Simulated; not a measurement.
Ionisation ladder of neodymium, from Nd XLV to Nd LX. Each ion is in the ground configuration listed by NIST, and IE = E(next ion) - E(this ion), with E = 0 for the bare nucleus. Calculated with a radial shooting solver on a logarithmic mesh with Libxc functionals: Dirac Kohn-Sham, relativistic LDA (MacDonald-Vosko exchange, VWN5 correlation), spin-unpolarised, spherical densities, finite nucleus; open shells fill j = l - 1/2 first; Fermi nuclear charge, rms radius 4.9123 fm.

| species | configuration | E (hartree) | IE, Delta-SCF (eV) | -e(HOMO) (eV) | HOMO | <r> HOMO (bohr) | IE, NIST (eV) | kind | error (eV) |
|---|---|---|---|---|---|---|---|---|---|
| Nd XLV | [Ne] 3s2 3p4 | -7840.7954 | 3564.7 | 3516.4 | 3p3/2 | 0.239 | 3567 | theory | -2.3 |
| Nd XLVI | [Ne] 3s2 3p3 | -7709.7958 | 3661.5 | 3613.0 | 3p3/2 | 0.238 | 3662 | theory | -0.5 |
| Nd XLVII | [Ne] 3s2 3p2 | -7575.2382 | 3897.4 | 3846.8 | 3p1/2 | 0.227 | 3891 | theory | +6.4 |
| Nd XLVIII | [Ne] 3s2 3p1 | -7432.0110 | 3998.7 | 3948.1 | 3p1/2 | 0.226 | 3997 | theory | +1.7 |
| Nd XLIX | [Ne] 3s2 | -7285.0627 | 4207.3 | 4160.5 | 3s1/2 | 0.238 | 4198 | theory | +9.3 |
| Nd L | [Ne] 3s1 | -7130.4479 | 4297.8 | 4253.7 | 3s1/2 | 0.237 | 4302 | theory | -4.2 |
| Nd LI | [Ne] | -6972.5080 | 9739.3 | 9607.2 | 2p3/2 | 0.0887 | 9742 | theory | -2.7 |
| Nd LII | [He] 2s2 2p5 | -6614.5936 | 10005.0 | 9871.8 | 2p3/2 | 0.0880 | 10002 | theory | +3.0 |
| Nd LIII | [He] 2s2 2p4 | -6246.9169 | 10272.6 | 10138.5 | 2p3/2 | 0.0874 | 10288 | theory | -15.4 |
| Nd LIV | [He] 2s2 2p3 | -5869.4065 | 10541.7 | 10406.9 | 2p3/2 | 0.0867 | 10555 | theory | -13.3 |
| Nd LV | [He] 2s2 2p2 | -5482.0048 | 11395.5 | 11250.3 | 2p1/2 | 0.0803 | 11384 | theory | +11.5 |
| Nd LVI | [He] 2s2 2p1 | -5063.2273 | 11685.8 | 11540.8 | 2p1/2 | 0.0797 | 11694 | theory | -8.2 |
| Nd LVII | [He] 2s2 | -4633.7803 | 12088.7 | 11971.6 | 2s1/2 | 0.0956 | 12082 | theory | +6.7 |
| Nd LVIII | [He] 2s1 | -4189.5295 | 12311.2 | 12204.2 | 2s1/2 | 0.0951 | 12341.7 | theory | -30.5 |
| Nd LIX | [He] | -3737.1021 | 50346 | 49820 | 1s1/2 | 0.0236 | 50339.6 | theory | +6.8 |
| Nd LX | 1s1 | -1886.9057 | 51345 | 50867 | 1s1/2 | 0.0234 | 51515.8 | theory | -170.5 |

Reference values: NIST Atomic Spectra Database (exp. = measured, semi-emp. = semi-empirical, theory = theoretical value adopted there). The ionisation energy per charge of the ion left behind rises most, in proportion, at Nd LIX ([He]), from 212.26 to 853.33 eV. Spin polarisation and multiplet splitting are left out, so open shells lie too high by an amount that depends on their filling.

Beside tabulated values, note that spin-unpolarised runs miss the spin-polarisation part of the exchange energy of open shells.

Time and hardware: 16 timed runs behind this took 0.01 to 0.07 s of wall time each (median 0.03 s), on one thread (processor not recorded).
